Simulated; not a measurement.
`[BH2][AlH][OH]` + `[F][Zn][Br]` → `[OH][AlH][Zn][F]` + `BBr`  (redistribution)

Calculated with an electronic-structure code (gas phase, PBE0-D4/def2-TZVP geometries, no zero-point term in ΔE). CCSD(T)/CBS is the MP2 limit (def2-TZVPP, def2-QZVPP) plus CCSD(T) − MP2 in def2-TZVPP, frozen cores. Functionals use def2-TZVPP. HSE06 is defined as in plane-wave codes. For Br outer-core shells are correlated without core-valence functions, which leaves a few kJ/mol of doubt a bond. Scalar relativity is left out up to krypton. Each species was taken in one conformer, which may not be the lowest.

`[BH2][AlH][OH]`:

```xyz
7

B     1.029    0.635    0.942
Al   -0.496   -0.438   -0.071
O    -0.712   -0.071   -1.720
H     0.825    1.673    1.506
H     2.159    0.241    1.016
H    -1.435   -1.543    0.592
H    -1.370   -0.497   -2.266
```

`[F][Zn][Br]`:

Z-matrix (Å, degrees):
```
Zn
F 1 1.742
Br 1 2.210 2 180.0
```

`[OH][AlH][Zn][F]`:

Cartesian coordinates in Å:
```
O -1.186 -1.254 0.264
Al -0.246 0.120 0.597
Zn 1.291 0.720 -1.208
F 2.406 1.160 -2.510
H -1.832 -1.614 0.870
H -0.434 0.868 1.987
```

`BBr`:

```xyz
4

B    -0.115    0.124   -0.099
Br    0.993   -1.076    0.855
H    -0.852    0.814    0.527
H    -0.027    0.138   -1.284
```

```
         level  ΔE (kJ/mol)  difference from CCSD(T)/CBS
     r2SCAN-D4        -43.6                        -14.1
        B97M-V        -42.8                        -13.3
      PBE-QIDH        -32.8                         -3.3
           PBE        -54.8                        -25.3
        revPBE        -52.1                        -22.6
        r2SCAN        -43.7                        -14.2
         HSE06        -40.3                        -10.8
 CCSD/def2-SVP        -23.1                          6.4
MP2/def2-QZVPP        -35.1                         -5.6
 MP2/CBS(def2)        -34.2                         -4.7
   CCSD(T)/CBS        -29.5                            0
```

Largest T1 diagnostic among the species: 0.016.

From r2SCAN to r2SCAN0 (25 % exact exchange), in def2-TZVPP and without D4, ΔE moves by +8.5 kJ/mol. In def2-TZVPP, CCSD(T) changes the Hartree–Fock value by −32.4 kJ/mol (the triples alone add −5.8 kJ/mol) and MP2 by −37.2 kJ/mol.

Wall times of runs on species here (3 to 7 atoms): CCSD(T)/def2-SVP single point (2 runs), 0.9 to 0.95 s each on 2 threads; r2SCAN-D4/def2-TZVPP single point (4 runs), 2.4 to 6 s each on 2 to 4 threads; B97M-V/def2-TZVPP single point (4 runs), 3.6 to 9.5 s each on 2 to 4 threads; MP2/def2-QZVPP single point, 9 s on 2 threads; CCSD(T)/def2-TZVPP single point (2 runs), 4.1 to 18 s each on 2 threads; CCSD(T)/def2-QZVPP single point, 42 s on 2 threads. The processor was Arm Neoverse V1 (where recorded). Some hosts were shared, so the times are rough. The program was a development build.
